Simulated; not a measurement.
Reactions of C2H9AlGe, SMILES `C[CH]([AlH2])[GeH3]`.

Calculated with an electronic-structure code (gas phase, PBE0-D4/def2-TZVP geometries, no zero-point term in ΔE). CCSD(T)/CBS adds triple-zeta CCSD(T) − MP2 to the extrapolated MP2 energy (def2 sets, frozen cores). DFT in def2-TZVPP. def2 core potentials past Kr. For Ge, I, Se outer-core shells are correlated without core-valence functions, which leaves a few kJ/mol of doubt a bond. Scalar relativity is left out up to krypton. Each species was taken in one conformer, which may not be the lowest. Close contacts that the SMILES don't draw, and that count in the energies: Cl···Al 2.56 Å in `C[CH]([AlH2])[SiH2]Cl`; Al···I 2.94 Å in `C=C(I)[CH2][AlH2]`.

| reaction | CCSD(T)/CBS(def2) (kJ/mol) |
| --- | --- |
| `C[CH]([AlH2])[GeH3]` + `CCSS` → `CCSSC` + `[AlH2][CH2][GeH3]` | ? |
| `C[CH]([AlH2])[GeH3]` + `O[SiH](O)S` → `CS[SiH](O)O` + `[AlH2][CH2][GeH3]` | -9 |
| `C[CH]([AlH2])[GeH3]` + `N#CB(F)F` → `F[B](F)[AlH2]` + `C[CH]([GeH3])C#N` | 58 |
| `C[CH]([AlH2])[GeH3]` + `B[SiH2]CF` → `B[SiH2][CH2][GeH3]` + `C[CH](F)[AlH2]` | -15 |
| `C[CH]([AlH2])[GeH3]` + `CC(C)CO` → `C[CH](C)[GeH3]` + `C[CH]([AlH2])CO` | 25 |
| `C[CH]([AlH2])[GeH3]` + `OPO` → `O[P](O)[GeH3]` + `C[CH2][AlH2]` | -5 |
| `C[CH]([AlH2])[GeH3]` + `[GeH3][SeH]` → `[GeH3][Se][GeH3]` + `C[CH2][AlH2]` | ? |
| `C[CH]([AlH2])[GeH3]` + `O[SiH2]S[SiH2]Cl` → `O[SiH2][S][GeH3]` + `C[CH]([AlH2])[SiH2]Cl` | -18 |
| `C[CH]([AlH2])[GeH3]` + `[SiH3]CC[SiH2]Cl` → `[SiH3]C[CH2][GeH3]` + `C[CH]([AlH2])[SiH2]Cl` | ? |
| `C[CH]([AlH2])[GeH3]` + `C=C(C)I` → `C=C(I)[CH2][AlH2]` + `C[CH2][GeH3]` | -16 |

Task: Fill in the missing values. (Best estimate.)

Result: The calculation gave: `C[CH]([AlH2])[GeH3]` + `CCSS` → `CCSSC` + `[AlH2][CH2][GeH3]`: -21.8 kJ/mol; `C[CH]([AlH2])[GeH3]` + `[GeH3][SeH]` → `[GeH3][Se][GeH3]` + `C[CH2][AlH2]`: -65.9 kJ/mol; `C[CH]([AlH2])[GeH3]` + `[SiH3]CC[SiH2]Cl` → `[SiH3]C[CH2][GeH3]` + `C[CH]([AlH2])[SiH2]Cl`: -26.7 kJ/mol.

Largest T1 diagnostic: 0.014, for `N#CB(F)F`.

Wall times of runs on species here (5 to 15 atoms): PBE0-D4/def2-TZVPP single point (28 runs), 0.8 to 10 s each on 2 to 4 threads, plus one NVIDIA H100 GPU for 2 of the runs; PBE0-D4/def2-TZVP vibrational analysis (16 runs), 31 s to 12 min each on 2 to 4 threads. They ran on various AMD EPYC, Arm Neoverse and Intel Xeon processors (where recorded). Some hosts and some GPUs were shared, so the times are rough. The program was a development build.
